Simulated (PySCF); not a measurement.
Ra: ionisation energy

Ra [Rn] 7s2 (1S) → Ra+ [Rn] 7s1 (2S), as a difference of total energies. Calculation: PySCF 2.14, in aug-cc-pwCVTZ-X2C (12s11p9d5f, 125 functions); the spin-free X2C one-electron Hamiltonian (Gaussian nucleus). The calculations carry no spin-orbit coupling.

```csv
method,ionisation energy (eV),error (eV)
UHF,4.327,-0.951
TPSS,5.144,-0.134
B3LYP,5.322,+0.044
```

Reference: 5.278 eV (measured; NIST Atomic Spectra Database, ionization energies).
